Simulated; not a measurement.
Consider the redistribution: `C[Si](C)(C)[CH2][Ga]([F])[F]` + `C[O][In]([Cl])[Cl]` → `C[O][Ga]([F])[F]` + `C[Si](C)(C)[CH2][In]([Cl])[Cl]`.

Program: an electronic-structure code. Geometries: PBE0-D4/def2-TZVP. ΔE: electronic, gas phase. CBS: MP2 limit from def2 TZ/QZ plus the TZ coupled-cluster correction, frozen cores. Functionals use def2-TZVPP. B3LYP here is the variant with VWN-RPA as its local correlation; programs differ in this. HSE06 is defined as in plane-wave codes. Elements past krypton have def2 core potentials. For Ga, In outer-core shells are correlated without core-valence functions, which leaves a few kJ/mol of doubt a bond. Scalar relativity is left out up to krypton. Each species was taken in one conformer, which may not be the lowest.

```
             level  ΔE (kJ/mol)  difference from CCSD(T)/CBS
         revPBE-D4        -10.1                          6.5
           BLYP-D4         -9.8                          6.8
         r2SCAN-D4        -15.0                          1.6
            B97M-V        -12.5                          4.1
           PBE0-D4        -16.0                          0.6
          B3LYP-D4        -14.3                          2.3
        r2SCANh-D4        -16.8                         -0.2
          HSE06-D4        -16.4                          0.2
          BHLYP-D4        -19.2                         -2.6
      CAM-B3LYP-D4        -14.6                          2.0
           ωB97X-V        -16.1                          0.5
           ωB97M-V        -16.1                          0.5
            B2PLYP        -17.9                         -1.3
          PBE-QIDH        -22.5                         -5.9
               PBE         -8.9                          7.7
              BLYP         -7.2                          9.4
            r2SCAN        -14.2                          2.4
              PBE0        -14.3                          2.3
             B3LYP        -11.9                          4.7
           r2SCANh        -15.9                          0.7
           r2SCAN0        -18.2                         -1.6
             HSE06        -14.7                          1.9
             BHLYP        -16.7                         -0.1
         CAM-B3LYP        -12.7                          3.9
           LC-ωPBE        -11.5                          5.1
RPA@PBE/def2-TZVPP        -23.7                         -7.1
      MP2/def2-SVP        -26.3                         -9.7
     CCSD/def2-SVP        -26.2                         -9.6
  CCSD(T)/def2-SVP        -26.0                         -9.4
     HF/def2-TZVPP        -22.1                         -5.5
    MP2/def2-TZVPP        -30.9                        -14.3
SCS-MP2/def2-TZVPP        -28.8                        -12.2
   CCSD/def2-TZVPP        -25.6                         -9.0
CCSD(T)/def2-TZVPP        -25.1                         -8.5
     HF/def2-QZVPP        -22.8                         -6.2
    MP2/def2-QZVPP        -26.2                         -9.6
SCS-MP2/def2-QZVPP        -24.9                         -8.3
      HF/CBS(def2)        -22.9                         -6.3
     MP2/CBS(def2)        -22.3                         -5.7
    CCSD/CBS(def2)        -17.0                         -0.4
       CCSD(T)/CBS        -16.6                            0
```

Largest T1 diagnostic among the species: 0.015.

From BLYP to BHLYP (50 % exact exchange), in def2-TZVPP and without D4, ΔE moves by −9.5 kJ/mol. At CCSD(T), def2-SVP lies −9.5 kJ/mol from the extrapolated value and def2-TZVPP −8.6 kJ/mol. Leaving LDA and LC-ωPBE aside and taking each functional with its dispersion term where it has one, the values spread over 12.7 kJ/mol, from PBE-QIDH to BLYP-D4. LDA lies −4.2 kJ/mol from PBE without D4.

CCSD(T)/CBS has its own doubt, a few kJ/mol and more with outer-core shells, so smaller differences from it don't rank the levels.

Wall times of runs on species here (8 to 19 atoms): revPBE-D4/def2-TZVPP single point (4 runs), 2.3 to 4.7 s each on 4 threads, plus one NVIDIA H100 GPU for 2 of the runs; PBE-D4/def2-TZVPP single point (4 runs), 2.7 to 7 s each on 4 threads, plus one NVIDIA H100 GPU for 2 of the runs; BHLYP-D4/def2-TZVPP single point (4 runs), 3.7 to 8 s each on 4 threads, plus one NVIDIA H100 GPU for 2 of the runs; wB97X-V/def2-TZVPP single point (4 runs), 6 to 15 s each on 4 threads, plus one NVIDIA H100 GPU for 2 of the runs; MP2/def2-QZVPP single point (4 runs), 9.5 to 46 s each on 4 threads, plus one NVIDIA H100 GPU for 2 of the runs; PBE0-D4/def2-TZVP vibrational analysis (2 runs), 2.4 to 5.2 min each on 4 threads. They ran on AMD EPYC 7R13 or Arm Neoverse V1 (where recorded). Some hosts and some GPUs were shared, and the program was a development build.
